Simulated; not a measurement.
All-electron atom: Cn I in [Rn] 5f14 6d10 7s1 6f1 (a chosen configuration; the ground configuration is not known). Method: scalar-relativistic Kohn-Sham, PBEsol, spin-polarised, spherical densities, finite nucleus; open shells are filled with parallel spins first (spin-orbit coupling, left out, can overturn this in heavy ions); Fermi nuclear charge, rms radius 6.07 fm (estimated from 0.836 A^(1/3) + 0.57 fm); computed with a radial shooting solver on a logarithmic mesh with Libxc functionals.

Local quantities along the radius. ELF = 1/(1 + alpha^2) is the electron localisation function; alpha = (tau - tau_W)/tau_unif compares the Pauli kinetic energy density with that of the uniform gas (summed over spins); r v_xc is r times the local exchange-correlation potential of spin up (hartree bohr); 4 pi r^2 rho is in e/bohr. tau is taken from the large components.

r (bohr)     ELF    alpha   r v_xc  4 pi r^2 rho
0.0005377  1.000  0.01123  -0.1484         36.02
0.0007769  1.000  0.01455  -0.1756         53.11
0.001122   1.000  0.01985  -0.2114         75.90
0.001635   0.999  0.02923  -0.2573         104.8
0.002362   0.998  0.04682  -0.3103         135.9
0.003413   0.993  0.08475  -0.3676         163.3
0.004931   0.969   0.1792  -0.4222         177.0
0.007124   0.837   0.4416  -0.4649         169.9
0.01038    0.465    1.074  -0.4945         151.0
0.01499    0.348    1.369  -0.5521         154.7
0.02166    0.619   0.7843  -0.7039         200.9
0.0313     0.752   0.5744  -0.8453         235.0
0.04522    0.478    1.046  -0.8836         199.8
0.06586    0.428    1.156  -0.9953         197.9
0.09516    0.695   0.6625   -1.223         232.7
0.1375     0.372    1.300   -1.196         167.2
0.1986     0.611   0.7983   -1.434         179.7
0.287      0.566   0.8753   -1.443         127.4
0.418      0.403    1.217   -1.359         73.63
0.604      0.623   0.7783   -1.521         66.08
0.8727     0.433    1.145   -1.359         32.89
1.261      0.565   0.8783   -1.288         17.78
1.822      0.494    1.012   -1.153         7.654
2.632      0.310    1.493  -0.9067         2.131
3.834      0.064    3.822  -0.5045        0.2595
5.539      0.000    65.99  -0.3260       0.01233
8.003      0.001    33.97  -0.2562       0.01258
11.56      0.010    10.13  -0.5343       0.05093
16.71      0.031    5.561  -0.7451       0.08664
24.33      0.008    11.27  -0.4668       0.02063
35.16      0.000    89.26  -0.2581     0.0006402

On this mesh the ELF has minima near r = 0.015, 0.054, 0.14, 0.34, 0.87 bohr, which separate the shells, and maxima near 0.031 (0.75), 0.095 (0.69), 0.24 (0.70), 0.50 (0.63), 1.3 (0.56).

Self-consistent cycle (total energy in hartree, residual of the potential): 1: -46899.17120, 2e+01; 2: -46902.84393, 1e+01; 3: -46899.43104, 2e+00; 4: -46898.24060, 2e-01; 5: -46898.22665, 2e-02; 6: -46898.23259, 5e-03; 7: -46898.23282, 5e-04; 8: -46898.23284, 6e-04; 9: -46898.23285, 4e-04; 10: -46898.23283, 6e-04; 11: -46898.23286, 4e-04; 12: -46898.23285, 1e-04; 13: -46898.23286, 1e-04; 14: -46898.23286, 7e-05; 15: -46898.23286, 2e-05; 16: -46898.23286, 2e-05; 17: -46898.23286, 1e-05; 18: -46898.23286, 6e-06; 19: -46898.23286, 1e-05; 20: -46898.23286, 3e-06; 21: -46898.23286, 1e-06; 22: -46898.23286, 8e-08; 23: -46898.23286, 7e-08; 24: -46898.23286, 2e-08.

Time and hardware: the run behind this took 0.74 s on one thread (processor not recorded).
